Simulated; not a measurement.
`[AlH2][SiH2][ZnH]` + `C#C/N=C/O` → `O/C=[N]/[ZnH]` + `C#C[SiH2][AlH2]`  (formal exchange of groups at a Zn–Si bond)

Calculated with an electronic-structure code (gas phase, PBE0-D4/def2-TZVP geometries, no zero-point term in ΔE). CBS: MP2 limit from def2 TZ/QZ plus the TZ coupled-cluster correction, frozen cores. Double bonds are as drawn, so ΔE can hold a change between cis and trans. Functionals use def2-TZVPP. Scalar relativity is left out up to krypton. One conformer a species, not always the lowest.

CCSD(T)/CBS gives -0.80 eV.

(1) Another level gave -0.80 eV. Which?
A. SCS-MP2/def2-TZVPP
B. CCSD/def2-TZVPP
C. ωB97M-V/def2-TZVPP
D. r2SCAN-D4/def2-TZVPP

Largest T1 diagnostic among the species: 0.017.

## Answers

(1) B. CCSD/def2-TZVPP -0.80, ωB97M-V -0.69, SCS-MP2/def2-TZVPP -0.92, r2SCAN-D4 -0.56 eV.

Leaving LDA and LC-ωPBE aside and taking each functional with its dispersion term where it has one, the values, not all of them listed here, spread over 0.34 eV, from B2PLYP to PBE-D4. LDA lies +0.10 eV from PBE without D4. From BLYP to BHLYP (50 % exact exchange), in def2-TZVPP and without D4, ΔE moves by −0.09 eV.

CCSD(T)/CBS has its own doubt, a few kJ/mol, so smaller differences from it don't rank the levels.

Wall-clock times of runs on species here (7 to 9 atoms): PBE-D4/def2-TZVPP single point (4 runs), 0.75 to 5.5 s each; PBE0-D4/def2-TZVP vibrational analysis (4 runs), 32 s to 4.1 min each. They ran on 2 to 4 threads of various AMD EPYC, Arm Neoverse and Intel Xeon processors (where recorded). Some hosts were shared, and the program was a development build.
